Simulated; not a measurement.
GeH$_{4}$NO (`[NH2][GeH2][O]`) radical. The species carries charge 0 and has multiplicity 2.

Z-matrix (Å, degrees):
```
Ge
O 1 1.793
N 1 1.817 2 110.0
H 1 1.543 2 99.3 3 -121.8
H 1 1.535 2 110.1 3 118.1
H 3 1.008 1 116.8 2 143.4
H 3 1.008 1 118.3 2 -80.2
```

Q: What are the harmonic wavenumbers in cm⁻¹ at PBE0-D4/def2-TZVP (finite differences of forces, unscaled)? (An estimate is asked.)

A: The calculation gave: 122, 242, 379, 457, 588, 678, 722, 763, 832, 907, 1574, 2120, 2170, 3593, 3696.

Q: Is this a minimum?

A: Yes, all 15 modes are real.

Q: Give the ideal-gas thermochemistry at 298.15 K and 1 bar (rigid rotor, harmonic oscillator; point group C1, symmetry number 1).

A: Zero-point energy 112.7 kJ/mol; H(298) − E = 128.9 kJ/mol; entropy 307.8 J/(mol·K), of which translation 167.1, rotation 100.1, vibration 34.8, electronic 5.8; G(298) − E = 37.1 kJ/mol.

Q: And at 400, 500, 600, 800 and 1000 K?

A: 
```json
{"T (K)": "400", "H − E (kJ/mol)": "137.7", "S (J/mol/K)": "333.2", "G − E (kJ/mol)": "4.4"}
{"T (K)": "500", "H − E (kJ/mol)": "147.5", "S (J/mol/K)": "354.9", "G − E (kJ/mol)": "-30.0"}
{"T (K)": "600", "H − E (kJ/mol)": "158.0", "S (J/mol/K)": "374.1", "G − E (kJ/mol)": "-66.5"}
{"T (K)": "800", "H − E (kJ/mol)": "180.9", "S (J/mol/K)": "407.0", "G − E (kJ/mol)": "-144.7"}
{"T (K)": "1000", "H − E (kJ/mol)": "205.6", "S (J/mol/K)": "434.5", "G − E (kJ/mol)": "-228.9"}
```

Wall times of runs on this molecule (7 atoms): PBE0-D4/def2-TZVP relaxation, 49 s; PBE0-D4/def2-TZVP vibrational analysis, 72 s. They ran on 4 threads of Arm Neoverse V1. The hosts were shared, so the times are rough. The program was a development build.
